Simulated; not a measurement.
Charge is removed step by step from the 6p down level of Pu, starting from [Hg] 5f6 6p(up 3, down 3) 7s2. Calculated with a radial shooting solver on a logarithmic mesh with Libxc functionals: scalar-relativistic Kohn-Sham, PBE, spin-polarised, spherical densities, finite nucleus; open shells are filled with parallel spins first (spin-orbit coupling, left out, can overturn this in heavy ions); Fermi nuclear charge, rms radius 5.8948 fm.

| removed (e) | E - E(0) (eV) | eigenvalue (eV) | E minus straight line (eV) |
|---|---|---|---|
| 0 | 0.000 | -20.751 | 0.000 |
| 0.125 | 2.652 | -21.777 | -0.478 |
| 0.25 | 5.435 | -22.835 | -0.825 |
| 0.375 | 8.352 | -23.919 | -1.039 |
| 0.5 | 11.406 | -25.027 | -1.116 |
| 0.625 | 14.599 | -26.155 | -1.052 |
| 0.75 | 17.935 | -27.303 | -0.847 |
| 0.875 | 21.415 | -28.469 | -0.497 |
| 1 | 25.042 | -29.651 | 0.000 |

Removing the whole electron costs 25.042 eV by Delta-SCF, against 20.751 eV from minus the eigenvalue at the starting occupation. Slater's transition state (half an electron removed) gives 25.027 eV. Integrating minus the eigenvalue over the occupation (Janak's theorem) gives 25.084 eV. In this scalar-relativistic scheme the density is built from large components alone, so the theorem holds only approximately. The mean slope of the eigenvalue, de/dn, is 8.90 eV per electron.

Cost: 9 timed runs behind this took 0.33 to 0.36 s of wall time each (median 0.34 s), on one thread (processor not recorded).
